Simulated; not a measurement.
Results of a calculation; reference values are marked as such.
Ionisation of neutral uranium, [Rn] 5f3 6d1 7s2, to U+, [Rn] 5f3 7s2, under several functionals. Scalar-relativistic Kohn-Sham, spin-polarised, spherical densities, point nucleus; open shells are filled with parallel spins first (spin-orbit coupling, left out, can overturn this in heavy ions); a radial shooting solver on a logarithmic mesh with Libxc functionals.

| functional | E(U) (hartree) | Exc (hartree) | IE (eV) | -e(HOMO) (eV) | <r> HOMO (bohr) | IE error (eV) |
|---|---|---|---|---|---|---|
| PBEsol | -27972.2842 | -465.1275 | 5.754 | 2.707 | 3.184 | -0.440 |
| HCTH/407 | -27993.6322 | -486.9396 | 5.847 | 2.838 | 3.152 | -0.348 |
| AM05 | -27965.8407 | -458.7703 | 5.702 | 2.662 | 3.175 | -0.492 |
| XLYP | -27981.7152 | -474.4598 | 5.519 | 2.457 | 3.223 | -0.675 |
| OLYP | -27988.1958 | -481.2908 | 5.482 | 2.463 | 3.162 | -0.712 |
| LDA (Slater exchange, Perdew-Wang correlation) | -27965.1544 | -458.0768 | 5.869 | 2.791 | 3.185 | -0.325 |
| PBE | -27979.1190 | -471.9106 | 5.719 | 2.681 | 3.194 | -0.475 |
| Wu-Cohen GGA | -27977.4602 | -470.2533 | 5.762 | 2.706 | 3.182 | -0.432 |

NIST Atomic Spectra Database: 6.194 eV (measured). Closest: LDA (Slater exchange, Perdew-Wang correlation). The Delta-SCF values span 0.39 eV, the total energies 28.48 hartree. The highest occupied level is 6d. Open shells are spherical and high-spin; term and fine-structure splittings are not resolved. Spin-orbit splitting is averaged out at the scalar-relativistic level.

Time and hardware: 16 timed runs behind this needed 0.35 to 0.41 s of wall time each (median 0.37 s), on one thread (processor not recorded).
